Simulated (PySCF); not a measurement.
PySCF input:

```python
from pyscf import gto, scf, dft

mol = gto.M(
    atom='''
    C     1.63505756   -0.21015665   -0.04690704
    C     1.27372635    0.89967921   -0.74482816
    C    -0.15620186    0.95564228   -0.61866444
    C    -0.58129060   -0.10841175    0.13864972
    N     0.55203679   -0.82850438    0.48873924
    C    -1.94188618   -0.52697741    0.57295491
    H     1.91174909    1.58469232   -1.27401518
    H    -0.79584568    1.71033815   -1.04822920
    H     0.56602719   -1.66479431    1.04416204
    H    -2.20561496   -1.52073483    0.19895510
    H    -2.67868220    0.17723033    0.18812279
    H    -2.03832255   -0.54585500    1.66259990
    ''',
    basis='def2-tzvpd',
    charge=0,
    spin=1,
    verbose=4,
)

mf = dft.UKS(mol, xc='m062x').density_fit(auxbasis='def2-universal-jkfit')
mf.grids.level = 4
mf.conv_tol = 1e-9
mf.max_cycle = 100
mf.max_memory = 1500
mf.kernel()
if not mf.converged:
    mf = mf.newton()
    mf.kernel(mf.make_rdm1())
for _ in range(2):
    mo, _, stable, _ = mf.stability(return_status=True)
    if stable:
        break
    mf.kernel(mf.make_rdm1(mo, mf.mo_occ))
mf.analyze()
```

**Question.** What final total energy does it print?

**Answer.** -248.77459 Eh (M06-2X/def2-TZVPD).

It need not be the lowest isomer of its formula.
